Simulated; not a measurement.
Species: Rn2+. Configuration: [Hg] 6p4.

Method: scalar-relativistic Kohn-Sham, LDA (Slater exchange, Perdew-Wang correlation), spin-polarised, spherical densities, finite nucleus; open shells are filled with parallel spins first (spin-orbit coupling, left out, can overturn this in heavy ions); Fermi nuclear charge, rms radius 5.6915 fm; computed with a radial shooting solver on a logarithmic mesh with Libxc functionals.

Energy parts (hartree):
total: -23534.0138
kinetic: 26958.7960
electron-nucleus: -58974.8717
Hartree: 8888.7385
exchange-correlation: -406.6766

Orbitals (lengths in bohr, moments of r in powers of bohr; <r^-3> diverges for s and p1/2; r(max) is where P^2 peaks):
orbital  occ.  eigenvalue (hartree)  <r^-3>    r(max)
1s up       1             -3619.696       -  0.009136
1s down     1             -3619.694       -  0.009136
2s up       1             -659.8667       -   0.05346
2s down     1             -659.8657       -   0.05346
2p up       3             -560.1487   35820   0.04491
2p down     3             -560.1472   35820   0.04491
3s up       1             -162.3842       -    0.1509
3s down     1             -162.3830       -    0.1509
3p up       3             -134.1743    8460    0.1520
3p down     3             -134.1729    8460    0.1520
3d up       5             -107.0289   994.8    0.1239
3d down     5             -107.0277   994.8    0.1239
4s up       1             -39.24026       -    0.3376
4s down     1             -39.23831       -    0.3376
4p up       3             -29.99698    2141    0.3578
4p down     3             -29.99486    2141    0.3578
4d up       5             -19.81724   225.6    0.3623
4d down     5             -19.81492   225.6    0.3623
4f up       7              -8.71380   48.02    0.3203
4f down     7              -8.71132   48.02    0.3203
5s up       1              -8.14472       -    0.7191
5s down     1              -8.13946       -    0.7191
5p up       3              -5.43354   449.8    0.8000
5p down     3              -5.42754   450.1    0.8000
5d up       5              -2.43779   34.75    0.9352
5d down     5              -2.42625   34.98    0.9345
5f up       0              -0.24169  0.7569     2.323
5f down     0              -0.21432  0.6498     2.545
6s up       1              -1.51883       -     1.629
6s down     1              -1.47777       -     1.620
6p up       3              -0.94620   60.28     1.979
6p down     1              -0.90124   60.19     1.974
7s up       0              -0.43733       -     3.799
7s down     0              -0.42166       -     3.865

The highest occupied level is 6p down at -24.524 eV. The density falls to 0.001 e/bohr^3 at r = 4.00 bohr. The electron density at the nucleus is 4.076e+06 e/bohr^3 (large components only). For comparison, the ionisation energy in NIST's Atomic Spectra Database is 29 eV (semi-empirical). In exact Kohn-Sham theory the highest level is minus the ionisation energy, but local and semilocal functionals leave it too shallow, through self-interaction and a potential that decays too fast; potentials with the right tail come closer.

Run time: the run behind this took 0.34 s on one thread (processor not recorded).
